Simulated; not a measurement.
Isoelectronic series with 4 electrons, each ion in its NIST ground configuration. Method: Dirac Kohn-Sham, PBE, spin-unpolarised, spherical densities, finite nucleus; Fermi nuclear charge, rms radius of each element as measured or else 0.836 A^(1/3) + 0.57 fm; computed with a radial shooting solver on a logarithmic mesh with Libxc functionals. Total energies (hartree) and mean radii <r> (bohr):

| ion | configuration | E (hartree) | 2s1/2 | 1s1/2 |
|---|---|---|---|---|
| Be | [He] 2s2 | -14.63287 | 2.603 | 0.4208 |
| Mg8+ | [He] 2s2 | -162.29726 | 0.5718 | 0.1297 |
| Ca16+ | [He] 2s2 | -471.93345 | 0.3222 | 0.07627 |
| Ni24+ | [He] 2s2 | -946.99453 | 0.2232 | 0.05374 |
| Kr32+ | [He] 2s2 | -1592.96681 | 0.1697 | 0.04125 |
| Ru40+ | [He] 2s2 | -2417.67342 | 0.1360 | 0.03327 |
| Te48+ | [He] 2s2 | -3431.75572 | 0.1126 | 0.02768 |
| Nd56+ | [He] 2s2 | -4649.4104 | 0.09533 | 0.02353 |
| Er64+ | [He] 2s2 | -6089.3792 | 0.08192 | 0.02029 |
| Os72+ | [He] 2s2 | -7776.8046 | 0.07113 | 0.01767 |
| Po80+ | [He] 2s2 | -9745.4749 | 0.06216 | 0.01548 |
| U88+ | [He] 2s2 | -12041.2787 | 0.05450 | 0.01361 |
| Fm96+ | [He] 2s2 | -14731.4099 | 0.04780 | 0.01196 |
| Hs104+ | [He] 2s2 | -17910.6015 | 0.04181 | 0.01048 |

Time and hardware: 14 timed runs behind this took 0.01 to 0.04 s of wall time each (median 0.02 s), on one thread (processor not recorded).
